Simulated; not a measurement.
Ca17+, configuration 1s1 2s1 2p1 (not the ground configuration). Method: scalar-relativistic Kohn-Sham, revPBE, spin-polarised, spherical densities, finite nucleus; open shells are filled with parallel spins first; Fermi nuclear charge, rms radius 3.4776 fm; computed with a radial shooting solver on a logarithmic mesh with Libxc functionals.

Normalised radial functions P(r) = r R(r), r in bohr:

```
   r/bohr * 1s up, o 3s up, + 3p up (the largest magnitude, 3.25, reaches the edge; | marks zero, & curves that meet)
 0.003104                             +o  *
 0.004309                             +o    *
 0.005934                             +o      *
 0.008237                             + o        *
  0.01134                             + o           *
  0.01575                             +  o             *
  0.02169                             |+  o                *
   0.0301                             |+  o                    *
  0.04179                             | + o                      *
  0.05755                             |  &                       *
  0.07989                             | o +                   *
     0.11                            o|     +           *
   0.1527                        o    |      +   *
   0.2103                      o      |    *+
    0.292                        o    |*+
   0.4053                        +    * o
   0.5582                  +          *         o
   0.7748                   +         *          o
    1.067                        +    *     o
    1.481                            +*o
     2.04                             &
```

1s up: eigenvalue -5118.2 eV, 0 radial nodes, <r> = 0.0749 bohr, 90 % of the charge inside 0.133 bohr. 3s up (empty): eigenvalue -490.06 eV, 2 radial nodes at r = 0.0955, 0.369 bohr, <r> = 0.719 bohr, 90 % of the charge inside 1.04 bohr. 3p up (empty): eigenvalue -479.19 eV, 1 radial node at r = 0.318 bohr, <r> = 0.679 bohr, 90 % of the charge inside 0.998 bohr.

Timing: the calculation behind this needed 0.05 s on one thread (processor not recorded).
